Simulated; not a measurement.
Two structures of C₂H₈OSi, singlet, reached by relaxing down either side of one saddle point (PBE0-D4/def2-TZVP). Energies are electronic, without zero-point energy. Computed with an electronic-structure code (basis: def2-TZVPP and def2-QZVPP); correlated methods freeze the cores. Extrapolation: Hartree–Fock as exp(−7.88 √X), correlation as X^−2.97. First:

Si1  (0.408, 0.604, 1.929)
O2  (0.430, 0.511, 0.290)
C3  (-0.347, -0.428, -0.429)
C4  (-0.102, -0.251, -1.906)
H5  (-0.377, 0.757, -2.221)
H6  (-0.963, 0.906, 2.428)
H7  (1.340, 1.692, 2.303)
H8  (0.845, -0.682, 2.543)
H9  (-0.082, -1.448, -0.118)
H10  (-1.412, -0.283, -0.200)
H11  (0.953, -0.408, -2.139)
H12  (-0.694, -0.969, -2.479)
(Å)

Second:

```csv
atom,x (Å),y (Å),z (Å)
Si1,0.3499,1.2060,1.8265
O2,1.3039,0.7410,0.5727
C3,-0.2964,-1.5852,-1.1557
C4,-0.6122,-0.4877,-1.8296
H5,0.8848,0.2010,-0.1080
H6,-0.8192,2.0091,1.3674
H7,1.1966,2.0308,2.7197
H8,-0.1818,0.0379,2.5849
H9,0.5507,-2.2019,-1.4366
H10,-0.8765,-1.9146,-0.3000
H11,-0.0359,-0.1613,-2.6887
H12,-1.4640,0.1249,-1.5528
```

(1) Which bonds change from the first to the second?

(2) Give the saddle point's structure and its height above each. (To be estimated.)

T1 diagnostic: at most 0.020.

Results:

(1) C₂H₈OSi (CCO[SiH3]) → SiH₄O ([OH][SiH3]) + C₂H₄ (C=C); bonds formed: O2–H5; bonds broken: O2–C3, C4–H5.

(2) Computed: 68.82 kcal/mol above the first and 56.87 kcal/mol above the second (CCSD(T) at an estimated basis limit (MP2 extrapolated from triple and quadruple zeta, plus CCSD(T) − MP2 in triple zeta)).
Si1  (0.325, 0.815, 1.796)
O2  (0.761, 0.179, 0.348)
C3  (-0.258, -1.095, -0.744)
C4  (-0.287, -0.229, -1.843)
H5  (0.362, 0.449, -0.881)
H6  (-1.153, 1.040, 1.860)
H7  (1.001, 2.122, 2.020)
H8  (0.681, -0.107, 2.911)
H9  (0.492, -1.869, -0.650)
H10  (-1.109, -1.180, -0.077)
H11  (0.396, -0.408, -2.665)
H12  (-1.212, 0.284, -2.076)
(Å)

Labels in which every atom is bracketed show which atoms are joined, not bond orders.

For scale, one of the runs: CCSD(T)/def2-TZVPP, 247 basis functions, launched by `dft run in.yaml --threads 4 --pin off --events-out ev --progress --plain --max-ram 9574MiB`. Hardware: 4 CPU threads of an Arm Neoverse V1, shared host. Wall time 2.1 min; peak host memory 5.1 GiB.
